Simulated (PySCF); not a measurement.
Ranking problems on computed properties.

Each SMILES stands for a single optimised conformer of the isolated species, non-relativistic unless stated; the electronic structure was computed with PySCF and density fitting.

The conformers computed, where there is a choice (atom-mapped SMILES and torsion angles):
- `[CH3:1][C:2](=[O:3])/[CH:4]=[CH:5]\[O:6][SiH2:7][PH2:8]`: C1–C2–C4–C5 176°, C4–C5–O6–Si7 -169°, C5–O6–Si7–P8 -15°, H–P8–Si7–O6 -178°, H–P8–Si7–O6 -84°
- `[OH:1][Si@:2]1([N:3]([SiH3:4])[SiH3:5])[CH:6]=[CH:7][O:8]1`: O1–Si2–N3–Si4 -18°, H–O1–Si2–N3 -165°
- `[CH3:1][O:2][C@@H:3]1[C:4](=[O:5])[CH2:6][Si@H:7]1[PH2:8]`: C1–O2–C3–C4 -74°, H–P8–Si7–C6 171°, H–P8–Si7–C6 -96°
- `[CH3:1][C:2](=[O:3])/[CH:4]=[CH:5]/[O:6][SiH2:7][PH2:8]`: C1–C2–C4–C5 179°, C4–C5–O6–Si7 -1°, C5–O6–Si7–P8 176°, H–P8–Si7–O6 84°, H–P8–Si7–O6 177°
- `[CH2:1]=[C:2]([O:3][SiH2:4][PH2:5])[C:6]([CH3:7])=[O:8]`: C1–C2–O3–Si4 175°, C2–O3–Si4–P5 -60°, C1–C2–C6–C7 -4°, H–P5–Si4–O3 127°, H–P5–Si4–O3 -140°
- `[O:1]=[CH:2][O:3][Si@H:4]([PH2:5])[CH:6]1[CH2:7][CH2:8]1`: O1–C2–O3–Si4 -2°, C2–O3–Si4–P5 -7°, O3–Si4–C6–C7 59°, H–P5–Si4–O3 173°, H–P5–Si4–O3 80°
- `[F:1][CH2:2][c:3]1[cH:4][n:5][cH:6][n:7]1[SiH3:8]`: F1–C2–C3–C4 131°
- `[CH3:1][CH2:2][C:3]([CH3:4])([F:5])[F:6]`: C1–C2–C3–C4 58°

The conformers of `C=CCC(=O)O[SiH2]P` aren't listed.

Question: Rank by electronic spatial extent ⟨r²⟩ about the centre of nuclear charge, lowest first (B3LYP/def2-SVPD at GFN2-xTB geometries).
A. `O=CO[Si@H](P)C1CC1`
B. `CC(=O)/C=C\O[SiH2]P`
C. `O[Si@]1(N([SiH3])[SiH3])C=CO1`
D. `CC(=O)/C=C/O[SiH2]P`
E. `CO[C@@H]1C(=O)C[Si@H]1P`
F. `C=C(O[SiH2]P)C(C)=O`

Answer: A (1399 bohr²), F (1466 bohr²), C (1582 bohr²), E (1640 bohr²), B (2150 bohr²), D (2433 bohr²).

Give the two extremes of that set in Å².

`O=CO[Si@H](P)C1CC1`: 392 Å²; `CC(=O)/C=C/O[SiH2]P`: 681 Å².

Question: Rank by dipole moment, lowest first (B3LYP/def2-SVPD at GFN2-xTB geometries).
A. `P[SiH2]OC(=C)C(=O)C`
B. `O[Si@]1(N([SiH3])[SiH3])C=CO1`
C. `CO[C@@H]1C(=O)C[Si@H]1P`
D. `CC(=O)/C=C/O[SiH2]P`
E. `CC(=O)/C=C\O[SiH2]P`
F. `O=CO[Si@H](P)C1CC1`

Answer: B (1.13 D), F (2.39 D), C (2.91 D), E (3.08 D), A (3.34 D), D (4.03 D).

By how much do the two ends of that ranking differ?

By 2.90 D, between `CC(=O)/C=C/O[SiH2]P` and `O[Si@]1(N([SiH3])[SiH3])C=CO1`.

Question: Rank by static isotropic polarisability, highest first (B3LYP/def2-SVPD at GFN2-xTB geometries).
A. `O([SiH2]P)C(C(C)=O)=C`
B. `C1CC1[Si@H](OC=O)P`
C. `CC(=O)/C=C\O[SiH2]P`
D. `CO[C@@H]1C(=O)C[Si@H]1P`
E. `O[Si@]1(N([SiH3])[SiH3])C=CO1`

Answer: C (113.5 au), A (111.1 au), D (109.5 au), E (106.4 au), B (103.2 au).

By how much do the two ends of that ranking differ?

By 10.3 au, between `CC(=O)/C=C\O[SiH2]P` and `O=CO[Si@H](P)C1CC1`.

Question: Rank by HOMO–LUMO gap, lowest first (B3LYP/def2-SVPD at GFN2-xTB geometries).
A. `C=CCC(=O)O[SiH2]P`
B. `C1[Si@@H](P)[C@H](OC)C1=O`
C. `O=CO[Si@H](P)C1CC1`
D. `CC(=O)/C=C\O[SiH2]P`
E. `C=C(O[SiH2]P)C(C)=O`
F. `O[Si@]1(N([SiH3])[SiH3])C=CO1`

Answer: E (4.44 eV), D (5.16 eV), B (5.30 eV), F (6.08 eV), A (6.34 eV), C (6.49 eV).

By how much do the two ends of that ranking differ?

By 2.05 eV, between `O=CO[Si@H](P)C1CC1` and `C=C(O[SiH2]P)C(C)=O`.

Question: Rank by smallest rotational constant, highest first (GFN2-xTB).
A. `O[Si@@]1(N([SiH3])[SiH3])OC=C1`
B. `FCC1=CN=CN1[SiH3]`
C. `CO[C@@H]1C(=O)C[Si@H]1P`
D. `C1C(C1)[Si@@H](P)OC=O`
E. `CC(=O)/C=C\O[SiH2]P`
F. `CCC(C)(F)F`
G. `C=C(O[SiH2]P)C(C)=O`
H. `CC(=O)/C=C/O[SiH2]P`

Answer: F (2.603 GHz), B (1.049 GHz), D (0.900 GHz), G (0.839 GHz), A (0.761 GHz), C (0.692 GHz), E (0.501 GHz), H (0.431 GHz).

Give the two extremes of that set in cm⁻¹.

`CC(=O)/C=C/O[SiH2]P`: 0.0144 cm⁻¹; `CCC(C)(F)F`: 0.0868 cm⁻¹.

Question: Rank by lowest triplet excitation (Tamm–Dancoff), highest first (TDA B3LYP/def2-SVPD at GFN2-xTB geometries).
A. `[Si@@]1(N([SiH3])[SiH3])(C=CO1)O`
B. `C=CCC(=O)O[SiH2]P`
C. `C1[Si@H]([C@@H](C1=O)OC)P`
D. `C=C(O[SiH2]P)C(C)=O`
E. `CC(=O)/C=C\O[SiH2]P`
F. `O=CO[Si@H](P)C1CC1`

Answer: F (5.05 eV), B (4.47 eV), A (3.83 eV), C (3.41 eV), E (3.20 eV), D (2.88 eV).

By how much do the two ends of that ranking differ?

By 2.17 eV, between `O=CO[Si@H](P)C1CC1` and `C=C(O[SiH2]P)C(C)=O`.

Timing: 9 timed runs behind this (inputs of 14 to 17 atoms) took 44 s to 1.9 min of wall time each (median 68 s), on one thread of Arm Neoverse N1 or Arm Neoverse V1. The hosts were shared with other jobs, which can slow a run.
